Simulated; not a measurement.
Results of a calculation; reference values are marked as such.
Species: Es77+. Configuration: [Ar] 3d4.

Code: a radial shooting solver on a logarithmic mesh with Libxc functionals. Model: scalar-relativistic Kohn-Sham, r2SCAN, spin-polarised, spherical densities, finite nucleus; open shells are filled with parallel spins first (spin-orbit coupling, left out, can overturn this in heavy ions); meta-GGA in the generalised Kohn-Sham scheme; Fermi nuclear charge, rms radius 5.85 fm (estimated from 0.836 A^(1/3) + 0.57 fm).

Energy parts (eV):
| part | energy |
|---|---|
| total | -731174.96 |
| kinetic | 923487.32 |
| electron-nucleus | -1723405.51 |
| Hartree | 76863.00 |
| exchange-correlation | -8119.77 |

Orbitals (lengths in bohr, moments of r in powers of bohr; r(max) is where P^2 peaks; r(90%) holds 90 % of the orbital's charge):
orbital,occ.,eigenvalue (eV),r(90%),<r>,r(max)
1s up,1,-145549.6,0.0228,0.01219,0.007062
1s down,1,-145549.5,0.0228,0.01219,0.007062
2s up,1,-33087.67,0.0798,0.05090,0.04286
2s down,1,-33051.58,0.0797,0.05085,0.04284
2p up,3,-27932.20,0.0792,0.04840,0.03744
2p down,3,-27900.24,0.0791,0.04834,0.03740
3s up,1,-12618.07,0.186,0.1270,0.1193
3s down,1,-12572.09,0.186,0.1273,0.1194
3p up,3,-11160.30,0.195,0.1309,0.1227
3p down,3,-11116.17,0.195,0.1312,0.1229
3d up,4,-10177.36,0.180,0.1179,0.09944
3d down,0,-10119.94,0.181,0.1182,0.09963

The highest occupied level is 3d up at -10177.4 eV. Spin moment in Bohr magnetons: 4. The electron density at the nucleus is 1.246e+07 e/bohr^3 (large components only). The density falls to 0.001 e/bohr^3 at r = 0.44 bohr. Summed over all electrons, <r^2> = 0.2444 bohr^2, which gives a Langevin (diamagnetic) susceptibility term of -0.194 x 10^-6 cm^3/mol. The spin density at the nucleus is -366 e/bohr^3 (1s -49, 2s -1789, 3s 1472).

Run time: the calculation behind this took 0.15 s of wall time on one thread (processor not recorded).
